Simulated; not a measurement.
Ideal-gas functions of CH4B2O (`OB1BC1`) at 600 K and 1 bar, from a frequency run at PBE0-D4/def2-TZVP.

Molar mass 53.67 g/mol, point group C1 (symmetry number 1), electronic degeneracy 1, moments of inertia 20.314, 81.621, 100.806 u Å². Harmonic wavenumbers (cm⁻¹, unscaled): 313, 369, 397, 421, 513, 608, 766, 806, 856, 983, 1044, 1155, 1436, 1588, 2739, 3068, 3154, 3883.

Use S(trans) = R[1.5 ln M + 2.5 ln T − 1.1517]; rotational temperatures θ = 24.2544 K / I; S(rot) = R[ln(√π/σ · √(T³/θAθBθC)) + 1.5]; for each mode x = 1.438777 ν̃/T, S = R[x/(eˣ − 1) − ln(1 − e⁻ˣ)] and H = RT x/(eˣ − 1); 1 cm⁻¹ = 0.0119627 kJ/mol; R = 8.31446 J/(mol·K).

Problem. By hand: the entropy, in J/(mol·K).

Solution. Translation 173.1. Rotation: θ = 1.194, 0.2972, 0.2406 K, giving 107.2. Vibration, mode by mode: 10.89, 9.60, 9.03, 8.58, 7.10, 5.88, 4.34, 4.02, 3.66, 2.88, 2.56, 2.08, 1.22, 0.91, 0.09, 0.04, 0.04, 0.01, in all 72.9. Electronic 0.0. Sum 353.2 J/(mol·K).

Problem. By hand: H − E and G − E in kJ/mol, counted from the electronic energy.

Solution. Zero-point energy ½ × 24099 × 0.0119627 = 144.1; thermal vibration 26.3; translation, rotation and pV give 4 RT = 20.0. H − E = 190.4 kJ/mol, and G − E = 190.4 − 600 × 353.2/1000 = -21.5 kJ/mol.

Vibration gives 21 % of the entropy. The sum counts one conformer and one mirror image; others add a mixing term.

Wall-clock times of runs on this molecule (8 atoms): PBE0-D4/def2-TZVP relaxation, 17 s; PBE0-D4/def2-TZVP vibrational analysis, 60 s. They ran on 2 threads of Arm Neoverse V2. The hosts were shared, so the times are rough. The program was a development build.
